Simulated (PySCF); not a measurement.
Ranking problems on computed properties.

Species are written as SMILES; each is one conformer at its optimised geometry, gas phase (atoms past krypton carry core potentials, spin–orbit coupling is left out). Electronic properties by PySCF.

The conformers computed, where there is a choice (atom-mapped SMILES and torsion angles):
- `[CH3:1][NH2+:2][B@-:3]([CH3:4])([C:5]#[N:6])[CH:7]([CH3:8])[CH3:9]`: C1–N2–B3–C4 60°, N2–B3–C7–C8 -68°
- `[N:1]#[C:2][CH2:3][CH:4]1[CH2:5][CH2:6]1`: C2–C3–C4–C5 154°
- `[CH3:1][C:2](=[S:3])[GeH2:4][NH:5][SiH3:6]`: C1–C2–Ge4–N5 8°, C2–Ge4–N5–Si6 -78°
- `[CH2:1]=[CH:2][Al:3]([CH:4]=[CH2:5])[CH:6]=[CH2:7]`: C1–C2–Al3–C4 179°, C2–Al3–C4–C5 -1°, C2–Al3–C6–C7 179°
- `[CH3:1]/[CH:2]=[CH:3]/[CH2:4][C:5]#[N:6]`: C2–C3–C4–C5 -121°
- `[BH2:1][PH:2][SiH2:3][OH:4]`: B1–P2–Si3–O4 166°, H–O4–Si3–P2 -54°
- `[CH3:1][Si:2]([CH3:3])([CH3:4])[c:5]1[cH:6][cH:7][cH:8][cH:9][cH:10]1`: C1–Si2–C5–C6 2°
- `[H]/[N:6]=[CH:5]/[CH:4]=[CH:3]\[CH:2]=[CH2:1]`: C1–C2–C3–C4 180°, C3–C4–C5–N6 180°
- `[SiH3:1][S:2][GaH-:3]1[Cl+:4][GaH2-:5][Cl+:6]1`: Si1–S2–Ga3–Cl4 -178°

The conformers of `C[SiH]1O[SiH2]O[SiH2]O1` aren't listed.

Question: Rank by dipole moment, lowest first (CAM-B3LYP/def2-SVPD at PBE0-D3(BJ)/def2-SVP geometries).
A. `N#CCC1CC1`
B. `C[NH2+][B@-](C)(C#N)C(C)C`
C. `[BiH2][I]`
D. `C[C](=S)[GeH2][NH][SiH3]`
E. `FP=[Si](F)F`
F. `Cc1ccc[nH]1`
G. `C=[CH][Al]([CH]=C)[CH]=C`

Answer: G (0.01 D), E (1.03 D), F (2.00 D), D (2.31 D), C (3.07 D), A (4.21 D), B (6.48 D).

Give the two extremes of that set in atomic units.

`C=[CH][Al]([CH]=C)[CH]=C`: 0.00 au; `C[NH2+][B@-](C)(C#N)C(C)C`: 2.55 au.

Question: Rank by smallest rotational constant, highest first (PBE0-D3(BJ)/def2-SVP).
A. `C/C=C/CC#N`
B. `N#CCC1CC1`
C. `C[C](=S)[GeH2][NH][SiH3]`
D. `BP[SiH2]O`
E. `C=[CH][Al]([CH]=C)[CH]=C`
F. `CC1=CC=CN1`
G. `FP=[Si](F)F`

Answer: F (2.498 GHz), D (1.959 GHz), B (1.823 GHz), G (1.513 GHz), A (1.400 GHz), E (0.949 GHz), C (0.683 GHz).

Give the two extremes of that set in cm⁻¹.

`C[C](=S)[GeH2][NH][SiH3]`: 0.0228 cm⁻¹; `Cc1ccc[nH]1`: 0.0833 cm⁻¹.

Question: Rank by static isotropic polarisability, lowest first (CAM-B3LYP/def2-SVPD at PBE0-D3(BJ)/def2-SVP geometries).
A. `Cc1ccc[nH]1`
B. `C[Si](C)(C)c1ccccc1`
C. `C[C](=S)[GeH2][NH][SiH3]`
D. `[H][Bi]([H])[I]`
E. `FP=[Si](F)F`

Answer: E (54.4 au), A (65.3 au), D (87.3 au), C (111.8 au), B (129.8 au).

Give the two extremes of that set as polarisability volumes in Å³.

`FP=[Si](F)F`: 8.07 Å³; `C[Si](C)(C)c1ccccc1`: 19.24 Å³.

Question: Rank by lowest triplet excitation (Tamm–Dancoff), lowest first (TDA CAM-B3LYP/def2-SVPD at PBE0-D3(BJ)/def2-SVP geometries).
A. `C(/C=C)=C/C=N/[H]`
B. `C[C](=S)[GeH2][NH][SiH3]`
C. `[SiH3][S][GaH-]1[Cl+][GaH2-][Cl+]1`
D. `BP[SiH2]O`
E. `FP=[Si](F)F`
F. `[NH3]->[Ga]([Cl])([Cl])[Cl]`
G. `[H][Bi]([H])[I]`
H. `C[SiH]1O[SiH2]O[SiH2]O1`

Answer: B (1.70 eV), E (2.49 eV), A (2.70 eV), G (3.20 eV), D (3.56 eV), C (5.33 eV), F (6.40 eV), H (7.20 eV).

By how much do the two ends of that ranking differ?

By 5.50 eV, between `C[SiH]1O[SiH2]O[SiH2]O1` and `C[C](=S)[GeH2][NH][SiH3]`.

Question: Rank by HOMO–LUMO gap, lowest first (CAM-B3LYP/def2-SVPD at PBE0-D3(BJ)/def2-SVP geometries).
A. `[H]/N=C/C=C\C=C`
B. `C=[CH][Al]([CH]=C)[CH]=C`
C. `[SiH3][NH][GeH2][C](C)=S`
D. `C[NH2+][B@-](C)(C#N)C(C)C`

Answer: C (6.33 eV), A (7.34 eV), B (8.58 eV), D (9.40 eV).

By how much do the two ends of that ranking differ?

By 3.07 eV, between `C[NH2+][B@-](C)(C#N)C(C)C` and `C[C](=S)[GeH2][NH][SiH3]`.

Question: Rank by vertical ionisation energy, highest first (ΔSCF CAM-B3LYP/def2-SVPD at PBE0-D3(BJ)/def2-SVP geometries).
A. `C=[CH][Al]([CH]=C)[CH]=C`
B. `N#CCC1CC1`
C. `C[NH2+][B@-](C)(C#N)C(C)C`
D. `[I][BiH2]`
E. `C[SiH]1O[SiH2]O[SiH2]O1`
F. `[SiH3][S][GaH-]1[Cl+][GaH2-][Cl+]1`
G. `[H]/N=C/C=C\C=C`

Answer: B (11.03 eV), E (10.37 eV), A (9.84 eV), C (9.62 eV), F (9.42 eV), D (9.27 eV), G (8.82 eV).

Give the two extremes of that set in kJ/mol.

`[H]/N=C/C=C\C=C`: 851 kJ/mol; `N#CCC1CC1`: 1065 kJ/mol.

Wall-clock times: PBE0-D3(BJ)/def2-SVP geometry optimisation (7 runs, 5 to 16 atoms), 12 s to 7.2 min each; TDDFT CAM-B3LYP/def2-SVPD (13 runs, 4 to 24 atoms), 15 s to 8 min each. They ran on one thread of various Arm Neoverse and Intel Xeon processors (where recorded). This isn't a like-for-like benchmark. Some hosts were shared with other jobs, which can slow a run.
